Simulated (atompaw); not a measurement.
## A failed generation for Am

Input:

```
Am 95
GGA-PBE scalarrelativistic loggrid 2001 logderivrange -6 5 276
7 7 6 5 0 0
7 0 1.5
7 1 0.5
6 2 0
5 3 7
0 0 0
c
c
c
c
c
v
v
c
c
c
c
v
v
c
c
c
v
c
v
3
3.00 2.80 1.26 2.00
n
n
y
3
n
y
0.65
n
bloechl besselshape
4 -0.5 troulliermartins
PWSCFOUT
UPFDX 0.0125d0 UPFXMIN -7.d0 UPFZMESH 95.d0
END
```

```bash
atompaw < Am.input > Am.log
```

End of the output:

```
   Valence                  :    -1139.00626211974168

 PAW parameters:
       lmax =            3
         rc =    3.0057298732637454
        irc =         1529
   rc_shape =    2.8038563336152569
    rc_vloc =    1.2604262530470800
    rc_core =    2.0082732619673211

iter nodes cp cpmin cpmax 999 0 -5.1088913E+01 -1.0000000E+02 -5.0167339E+01
iter nodes del 999 0 1210.4449060026707
bsolv iter cp 1000 -50.364178852536824
iter nodes cp cpmin cpmax 1000 0 -5.0364179E+01 -1.0000000E+02 -5.0167339E+01
iter nodes del 1000 0 1164.4056423081288
terminating projector 1000
```

Task: Why did it fail, and what change makes it run?

Result: The run stopped because the iteration for the Blöchl projector did not settle. A run that differs only in the following succeeds: local potential troulliermartins scheme with l = 4 at -0.5 Ry, radius 2.30 bohr. This is one of several that fit.

Time and hardware: two timed runs behind this (1 unconverged or failed) lasted 11 s of wall time each, on one thread (processor not recorded).
